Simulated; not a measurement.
Program: an electronic-structure code.

Input:

```yaml
crystal:
  periodic: [false, false, false]
  atoms:
    - { symbol: B, position_ang: [-0.699787, 0.735443, 0.32989] }
    - { symbol: Si, position_ang: [0.620669, -0.815698, 0.334317] }
    - { symbol: S, position_ang: [-1.163699, 1.671572, -1.151108] }
    - { symbol: H, position_ang: [-0.344151, 0.985599, -1.994972] }
    - { symbol: F, position_ang: [-1.2989, 1.109874, 1.470518] }
    - { symbol: H, position_ang: [-0.094198, -2.114841, 0.617665] }
    - { symbol: H, position_ang: [1.306943, -0.942212, -1.004244] }
    - { symbol: H, position_ang: [1.673023, -0.629736, 1.398036] }
magnetization:
  spin_polarized: true
  initial_magnetization: 1
basis:
  gaussian: { orbitals: def2-SVP }
hamiltonian:
  xc: pbe
  dispersion: d4
neb:
  order_check: false
  images: 1
  f_tol: 0.05
  max_iterations: 8
  climbing: true
  final_atoms:
    - { symbol: B, position_ang: [-1.64765636, 1.66776833, 0.33787788] }
    - { symbol: Si, position_ang: [1.01182809, -1.03852185, -0.15109051] }
    - { symbol: S, position_ang: [-2.14983146, 2.53286612, -0.94474827] }
    - { symbol: H, position_ang: [0.50519923, 0.06432884, -1.04028199] }
    - { symbol: F, position_ang: [-1.2509666, 0.98126313, 1.36193965] }
    - { symbol: H, position_ang: [-0.15097688, -1.84730107, 0.34931167] }
    - { symbol: H, position_ang: [1.94180502, -1.92117591, -0.93146113] }
    - { symbol: H, position_ang: [1.74049895, -0.4392266, 1.0185547] }
  initial_path:
    images:
      - { positions_ang: [[-0.699787, 0.735443, 0.32989], [0.620669, -0.815698, 0.334317], [-1.163699, 1.671572, -1.151108], [-0.344151, 0.985599, -1.994972], [-1.2989, 1.109874, 1.470518], [-0.094198, -2.114841, 0.617665], [1.306943, -0.942212, -1.004244], [1.673023, -0.629736, 1.398036]] }
      - { positions_ang: [[-0.86856828, 0.88805236, 0.07339493], [0.68042739, -0.78923856, 0.07663041], [-1.54574344, 1.48324578, -1.35674258], [-0.0102013, 0.74717663, -0.74739078], [-0.95341536, 1.10723532, 1.38218477], [-0.28276094, -1.84155261, 0.38495965], [1.51115014, -1.17672889, -1.05571986], [1.46901177, -0.41818903, 1.24278545]] }
      - { positions_ang: [[-1.64765636, 1.66776833, 0.33787788], [1.01182809, -1.03852185, -0.15109051], [-2.14983146, 2.53286612, -0.94474827], [0.50519923, 0.06432884, -1.04028199], [-1.2509666, 0.98126313, 1.36193965], [-0.15097688, -1.84730107, 0.34931167], [1.94180502, -1.92117591, -0.93146113], [1.74049895, -0.4392266, 1.0185547]] }
```

Launched with:

```bash
$ dft run input.yaml --threads 2 --pin off --max-ram 3072MiB --backend cpu --events-out ev --progress --plain --runs-dir out
```

Question: What does the program answer?

Answer: The input was rejected before any iteration.

```
Error: a molecule whose nuclei and cores have a total charge of 48 cannot have a net charge of 0 together with 1 unpaired electrons
```

The PBE-D4/def2-SVP path search behind this (8 atoms in its input) lasted 0.03 s of wall time on 2 threads of Arm Neoverse V1. The host was shared with other jobs. The program was a development build.
